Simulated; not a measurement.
Computed with an electronic-structure code on PBE0-D4/def2-TZVP structures; ΔE is electronic, products minus reactants. CBS: MP2 limit from def2 TZ/QZ plus the TZ coupled-cluster correction, frozen cores. This one scheme is used for every species. Functionals use def2-TZVPP. B3LYP here is the variant with VWN-RPA as its local correlation; programs differ in this. HSE06 is defined as in plane-wave codes. For Br outer-core shells are correlated without core-valence functions, which leaves a few kJ/mol of doubt a bond. Scalar relativity is left out up to krypton. One conformer a species, not always the lowest.

`OC[SiH2]Br` + HCl → `Cl[SiH2]Br` + CH₃OH  (ligand exchange at the Si–C bond)

| level | ΔE (kJ/mol) | difference from CCSD(T)/CBS |
| --- | --- | --- |
| LDA (SPW92) | -89.4 | 14.4 |
| PBE-D4 | -96.8 | 7.0 |
| revPBE-D4 | -96.1 | 7.7 |
| BLYP-D4 | -99.2 | 4.6 |
| r2SCAN-D4 | -103.9 | -0.1 |
| B97M-V | -105.8 | -2.0 |
| PBE0-D4 | -101.3 | 2.5 |
| B3LYP-D4 | -103.0 | 0.8 |
| r2SCANh-D4 | -104.9 | -1.1 |
| r2SCAN0-D4 | -106.2 | -2.4 |
| HSE06-D4 | -101.6 | 2.2 |
| CAM-B3LYP-D4 | -102.6 | 1.2 |
| ωB97X-V | -102.8 | 1.0 |
| ωB97M-V | -102.4 | 1.4 |
| B2PLYP | -107.0 | -3.2 |
| PBE | -99.6 | 4.2 |
| revPBE | -103.2 | 0.6 |
| BLYP | -104.8 | -1.0 |
| r2SCAN | -104.8 | -1.0 |
| PBE0 | -103.8 | 0.0 |
| B3LYP | -107.2 | -3.4 |
| r2SCANh | -105.8 | -2.0 |
| r2SCAN0 | -107.2 | -3.4 |
| HSE06 | -103.8 | 0.0 |
| BHLYP | -111.5 | -7.7 |
| LC-ωPBE | -102.8 | 1.0 |
| RPA@PBE/def2-TZVPP | -98.2 | 5.6 |
| HF/def2-SVP | -114.8 | -11.0 |
| MP2/def2-SVP | -100.4 | 3.4 |
| CCSD/def2-SVP | -99.0 | 4.8 |
| CCSD(T)/def2-SVP | -97.0 | 6.8 |
| MP2/def2-TZVPP | -105.9 | -2.1 |
| SCS-MP2/def2-TZVPP | -107.0 | -3.2 |
| CCSD/def2-TZVPP | -102.4 | 1.4 |
| CCSD(T)/def2-TZVPP | -100.3 | 3.5 |
| HF/def2-QZVPP | -120.5 | -16.7 |
| MP2/def2-QZVPP | -108.2 | -4.4 |
| SCS-MP2/def2-QZVPP | -109.3 | -5.5 |
| MP2/CBS(def2) | -109.4 | -5.6 |
| CCSD/CBS(def2) | -105.9 | -2.1 |
| CCSD(T)/CBS | -103.8 | 0 |

Largest T1 diagnostic among the species: 0.009.

From PBE to PBE0 (25 % exact exchange), in def2-TZVPP and without D4, ΔE moves by −4.2 kJ/mol. At CCSD(T), def2-SVP lies +6.8 kJ/mol from the extrapolated value and def2-TZVPP +3.5 kJ/mol.

CCSD(T)/CBS has its own doubt, a few kJ/mol and more with outer-core shells, so smaller differences from it don't rank the levels.

Wall times of runs on species here (2 to 9 atoms): CCSD(T)/def2-SVP single point (4 runs), 0.1 to 4.1 s each on 2 to 4 threads; PBE-D4/def2-TZVPP single point (4 runs), 0.25 to 2.3 s each on 2 to 4 threads; HSE06-D4/def2-TZVPP single point, 2.8 s on 2 threads; r2SCAN-D4/def2-TZVPP single point (4 runs), 0.6 to 4.3 s each on 2 to 4 threads; CCSD(T)/def2-TZVPP single point (4 runs), 0.25 s to 2 min each on 2 to 4 threads; CCSD(T)/def2-QZVPP single point (2 runs), 0.95 to 87 s each on 2 threads. The processor was Arm Neoverse V1 (where recorded). Some hosts were shared, so the times are rough. The program was a development build.
